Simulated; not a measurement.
Results of a calculation; reference values are marked as such.
Species: Zr26+. Configuration: [Ne] 3s2 3p2. Code: a radial shooting solver on a logarithmic mesh with Libxc functionals. Model: Dirac Kohn-Sham, LDA (Slater exchange, VWN5 correlation), spin-unpolarised, spherical densities, point nucleus; open shells are shared between the two j in proportion to 2j + 1.

Normalised radial functions P(r) = r R(r) (large component), r in bohr:

r,2s1/2,2p1/2,3p3/2
0.00156,0.2736,0.0100,0.0023
0.001745,0.3022,0.0117,0.0029
0.001952,0.3335,0.0138,0.0036
0.002183,0.3677,0.0163,0.0044
0.002422,0.4021,0.0190,0.0054
0.002709,0.4422,0.0225,0.0067
0.00303,0.4855,0.0268,0.0083
0.003389,0.5323,0.0319,0.0103
0.003761,0.5787,0.0375,0.0126
0.004207,0.6320,0.0448,0.0156
0.004705,0.6886,0.0537,0.0192
0.005221,0.7439,0.0634,0.0234
0.005839,0.8060,0.0761,0.0288
0.006531,0.8704,0.0913,0.0355
0.007306,0.9362,0.1095,0.0436
0.008106,0.9979,0.1297,0.0527
0.009067,1.0636,0.1557,0.0646
0.01014,1.1272,0.1867,0.0789
0.01134,1.1866,0.2236,0.0961
0.01259,1.2360,0.2641,0.1151
0.01408,1.2803,0.3154,0.1394
0.01575,1.3122,0.3758,0.1682
0.01761,1.3280,0.4465,0.2022
0.01954,1.3247,0.5225,0.2389
0.02186,1.2975,0.6166,0.2845
0.02445,1.2414,0.7245,0.3370
0.02713,1.1592,0.8376,0.3920
0.03035,1.0343,0.9738,0.4581
0.03394,0.8682,1.1248,0.5311
0.03796,0.6583,1.2897,0.6101
0.04212,0.4237,1.4535,0.6875
0.04712,0.1297,1.6385,0.7729
0.0527,-0.2029,1.8279,0.8570
0.05895,-0.5662,2.0158,0.9353
0.06541,-0.9209,2.1821,0.9975
0.07316,-1.3073,2.3439,1.0466
0.08183,-1.6800,2.4779,1.0691
0.0908,-1.9954,2.5682,1.0582
0.1016,-2.2815,2.6193,1.0040
0.1136,-2.4918,2.6141,0.8978
0.1271,-2.6092,2.5469,0.7338
0.141,-2.6256,2.4275,0.5274
0.1577,-2.5409,2.2404,0.2496
0.1764,-2.3574,2.0012,-0.0772
0.1973,-2.0922,1.7237,-0.4367
0.2189,-1.7951,1.4474,-0.7797
0.2448,-1.4493,1.1484,-1.1316
0.2739,-1.1072,0.8671,-1.4342
0.3063,-0.7962,0.6194,-1.6569
0.3399,-0.5524,0.4290,-1.7708
0.3802,-0.3473,0.2703,-1.7813
0.4252,-0.2014,0.1578,-1.6773
0.4718,-0.1120,0.0887,-1.4943
0.5278,-0.0541,0.0435,-1.2338
0.5903,-0.0234,0.0192,-0.9461
0.6603,-0.0090,0.0075,-0.6698
0.7326,-0.0032,0.0028,-0.4496
0.8195,-0.0009,0.0008,-0.2670
0.9166,-0.0002,0.0002,-0.1428
1.025,0.0000,0.0000,-0.0680
1.138,0.0000,0.0000,-0.0304
1.272,0.0000,0.0000,-0.0112

2s1/2: eigenvalue -3667.4 eV, 1 radial node at r = 0.0493 bohr, <r> = 0.160 bohr, 90 % of the charge inside 0.247 bohr. 2p1/2: eigenvalue -3473.9 eV, 0 radial nodes, <r> = 0.137 bohr, 90 % of the charge inside 0.223 bohr. 3p3/2: eigenvalue -1295.4 eV, 1 radial node at r = 0.172 bohr, <r> = 0.388 bohr, 90 % of the charge inside 0.574 bohr.

Run time: the run behind this took 0.08 s of wall time on one thread (processor not recorded).
